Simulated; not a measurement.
Basis-set extrapolation for C2H6BN (PBE0-D4/def2-TZVP geometry, frozen core). Multiplicity 1, RHF reference.

|  | def2-TZVPP | def2-QZVPP |
| --- | --- | --- |
| HF | -158.351230 | -158.358587 |
| MP2 correlation | -0.662002 | -0.704546 |
| CCSD(T) correlation | -0.721106 | not run |

Energies in hartree. Use E(X) = E(∞) + A·exp(−7.88·√X) for Hartree–Fock and E(X) = E(∞) + B·X^(−2.97) for correlation, with X = 3 and 4, and add CCSD(T) minus MP2 of the smaller set to the MP2 limit.

Problem. What is the CCSD(T) energy at the basis-set limit?

Solution. HF limit: -158.358587 + (-0.007357) × 0.13774 = -158.35960. MP2 limit: -0.704546 + (-0.042544) × 0.74074 = -0.73606. Higher-order term: -0.721106 − (-0.662002) = -0.05910. Total: -159.15476 hartree, 216.4 kJ/mol below CCSD(T)/def2-TZVPP.

Wall-clock times of runs on this molecule (10 atoms): PBE0-D4/def2-TZVPP single point, 7.5 s; PBE0-D4/def2-TZVP vibrational analysis, 4.3 min. They ran on 2 threads of Intel Xeon at 2.5 GHz. The hosts were shared, so the times are rough. The program was a development build.
